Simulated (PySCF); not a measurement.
**Two-component Hartree-Fock for Fm⁸⁷⁺ (fermium, charge +87)**

Start: [Ne] 3s2 3p1; 3p1/2 filled at m_j = +1/2. Calculated with PySCF 2.14 in an uncontracted even-tempered set (17 s from 39 bohr⁻², ratio 2.4; 15 p from 51 bohr⁻², ratio 2.4; 4 d from 160 bohr⁻², ratio 2.6; 4 f from 250 bohr⁻², ratio 2.6): generalised Hartree-Fock with the X2C-1e Hamiltonian and a Gaussian nucleus; one run each with spin-orbit coupling (SO) switched off, then screened by Boettger's factors.

| spinor shell | electrons | ε, spin-free (eV) | ε, screened SO (eV) | weight of nominal j (screened SO) | rms radius, screened SO (bohr) |
| --- | --- | --- | --- | --- | --- |
| 1s1/2 | 2 | -152026.3 | -151887.4 | 1.000 | 0.0133 |
| 2s1/2 | 2 | -36460.4 | -36413.6 | 1.000 | 0.0536 |
| 2p1/2 | 2 | -31096.1 | -35589.2 | 1.000 | 0.0445 |
| 2p3/2 | 4 | -31096.1 | -29599.9 | 1.000 | 0.0547 |
| 3s1/2 | 2 | -14688.9 | -14674.4 | 1.000 | 0.130 |
| 3p1/2 | 1 | -13200.4 | -14423.2 | 1.000 | 0.122 |

```tsv
quantity	spin-free	screened SO
E (hartree)	-23611.14238	-23774.67313
M_J	1/2	1/2
⟨J²⟩	1.102	0.750
⟨L²⟩	2.000	2.108
⟨S²⟩	0.750	0.858
```

Each row is a mean over spinors that exchange with the open shell spreads, by up to 38.028 eV (2p1/2).

Breit and QED terms are absent; they matter most for the inner s and p1/2 levels.

Densities and radii are taken from the X2C orbitals without a picture-change correction, which distorts them close to the nucleus.

Without spin-orbit coupling the j labels of p, d and f shells carry no meaning; the spin-free column gives the mean over the occupied spinors of each nl shell, and its ⟨J²⟩ belongs to a mixture of degenerate components.
